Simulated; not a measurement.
Values are calculated unless marked as measured or tabulated.
Species: neutral copper. Configuration: [Ar] 3d10 4s1 (the NIST ground configuration).

Code: a radial shooting solver on a logarithmic mesh with Libxc functionals. Model: non-relativistic Kohn-Sham, LDA (Slater exchange, Perdew-Wang correlation), spin-polarised, spherical densities, point nucleus; open shells are filled with parallel spins first.

Energy parts (eV):
total: -44566.296
kinetic: 44517.555
electron-nucleus: -106760.966
Hartree: 19428.596
exchange-correlation: -1751.481

Orbitals (lengths in bohr, moments of r in powers of bohr; r(90%) holds 90 % of the orbital's charge):
orbital,occ.,eigenvalue (eV),<1/r>,r(90%),<r^2>
1s up,1,-8729.049,28.47,0.0943,0.003762
1s down,1,-8729.016,28.47,0.0943,0.003762
2s down,1,-1037.820,6.180,0.370,0.06740
2s up,1,-1037.793,6.181,0.370,0.06740
2p down,3,-911.0071,6.151,0.340,0.05302
2p up,3,-910.9926,6.151,0.340,0.05302
3s down,1,-110.3509,1.959,1.09,0.6061
3s up,1,-110.3262,1.958,1.09,0.6068
3p down,3,-70.9359,1.829,1.17,0.6746
3p up,3,-70.9260,1.828,1.17,0.6763
3d up,5,-5.5063,1.368,1.92,1.588
3d down,5,-5.3618,1.384,1.86,1.501
4s up,1,-5.0006,0.4430,4.54,10.07
4s down,0,-4.1974,0.4378,4.70,10.62

The highest occupied level is 4s up at -5.001 eV. Summed over all electrons, <r^2> = 31.24 bohr^2, which gives a Langevin (diamagnetic) susceptibility term of -24.7 x 10^-6 cm^3/mol. The electron density at the nucleus is 1.657e+04 e/bohr^3. Virial ratio -V/T = 2.00109. The density falls to 0.001 e/bohr^3 at r = 4.10 bohr. Spin moment in Bohr magnetons: 1.

The run behind this took 0.18 s of wall time on one thread (processor not recorded).
